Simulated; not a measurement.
Correlation energies from several functionals, in hartree. Species: Mn+ [Ar] 3d5 4s1; He [He]; Cd+ [Kr] 4d10 5s1. Method: non-relativistic Kohn-Sham, exchange-only B88, spin-polarised, spherical densities, point nucleus; computed with a radial shooting solver on a logarithmic mesh with Libxc functionals. Every spin shell is full or empty, so the densities are truly spherical. Functionals are evaluated on that one density, not self-consistently.

| functional | Mn+ | He | Cd+ |
|---|---|---|---|
| PW92 | -1.9959 | -0.11165 | -4.5053 |
| VWN5 | -2.0060 | -0.11204 | -4.5253 |
| PZ | -1.9844 | -0.11147 | -4.5027 |
| Wigner | -1.1255 | -0.095502 | -2.5016 |
| Chachiyo | -1.9574 | -0.10861 | -4.4451 |
| PBEsol | -1.1681 | -0.051428 | -2.8377 |
| LYP | -1.0385 | -0.043671 | -2.3915 |
| P86 | -1.1476 | -0.042806 | -2.8383 |
| AM05 | -1.8312 | -0.097083 | -4.1954 |
| TPSS | -1.0135 | -0.042183 | -2.5080 |
| revTPSS | -1.0316 | -0.045296 | -2.5377 |
| SCAN | -1.0179 | -0.037673 | -2.5041 |
| r2SCAN | -1.0260 | -0.037673 | -2.5180 |
| B95 | -1.1961 | -0.041553 | -3.0480 |
| Tao-Mo | -0.95343 | -0.028485 | -2.4211 |

Run times: 3 timed runs behind this took 0.11 to 0.32 s of wall time each, on one thread (processor not recorded).
